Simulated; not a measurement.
Reaction (ligand exchange at the Si–C bond): `S=C[SiH2][SeH]` + CH₃OH → `CO[SiH2][SeH]` + `C=S`

Gas-phase electronic energies from the program, PBE0-D4/def2-TZVP geometries. CCSD(T)/CBS is the MP2 limit (def2-TZVPP, def2-QZVPP) plus CCSD(T) − MP2 in def2-TZVPP, frozen cores. This one scheme is used for every species. Functionals use def2-TZVPP. For Se outer-core shells are correlated without core-valence functions, which leaves a few kJ/mol of doubt a bond. Scalar relativity is left out up to krypton. Each species was taken in one conformer, which may not be the lowest.

CCSD(T)/CBS gives -91.2 kJ/mol.

Another level gave -90.4 kJ/mol. Which?
A. r2SCAN-D4/def2-TZVPP
B. HF/def2-TZVPP
C. PBE0/def2-TZVPP
D. SCS-MP2/def2-TZVPP

A. r2SCAN-D4 -90.4, SCS-MP2/def2-TZVPP -95.5, PBE0 -84.8, HF/def2-TZVPP -109.1 kJ/mol.

Largest T1 diagnostic among the species: 0.016.

In def2-TZVPP, CCSD(T) changes the Hartree–Fock value by +15.6 kJ/mol (the triples alone add +2.7 kJ/mol) and MP2 changes it by +16.6 kJ/mol. From PBE to PBE0 (25 % exact exchange), in def2-TZVPP and without D4, ΔE moves by −5.1 kJ/mol.

CCSD(T)/CBS has its own doubt, a few kJ/mol and more with outer-core shells, so smaller differences from it don't rank the levels.

Wall times of runs on species here (4 to 10 atoms): PBE0-D4/def2-TZVPP single point (4 runs), 0.6 to 3.2 s each on 2 to 4 threads; CCSD(T)/def2-QZVPP single point (2 runs), 19 to 87 s each on 2 threads. The processor was Arm Neoverse V1 (where recorded). Some hosts were shared, so the times are rough. The program was a development build.
